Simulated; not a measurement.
Polarisability of the thorium ion Th+, [Rn] 6d1 7s2, at imaginary frequency. Calculated with a radial shooting solver on a logarithmic mesh with Libxc functionals: scalar-relativistic Kohn-Sham, LDA (Slater exchange, Perdew-Wang correlation), spin-unpolarised, spherical densities, finite nucleus; Fermi nuclear charge, rms radius 5.7848 fm. Response by self-consistent Sternheimer equations with the Hartree and adiabatic LDA kernel, the relativistic mass of each level held fixed and spin-orbit coupling left out.

w (hartree)  alpha1(iw) (bohr^3)
0.00266                    81.92
0.0143                     81.53
0.0360                     79.39
0.0697                     73.23
0.118                      61.56
0.186                      46.34
0.280                      31.98
0.413                      21.11
0.605                      13.67
0.892                      8.614
1.35                       5.117
2.12                       2.774
3.59                       1.319
6.94                      0.4874
17.5                      0.1105

Static values: alpha1 = 81.94 bohr^3 (12.14 angstrom^3; uncoupled 138.2). C6 = 1159, triple-dipole C9 = 66410 atomic units. One-pole (London) frequency 4 C6 / (3 alpha1^2) = 0.230 hartree, against 0.356 for minus the highest occupied eigenvalue.

Cost: the calculation behind this took 0.97 s of wall time on one thread (processor not recorded).
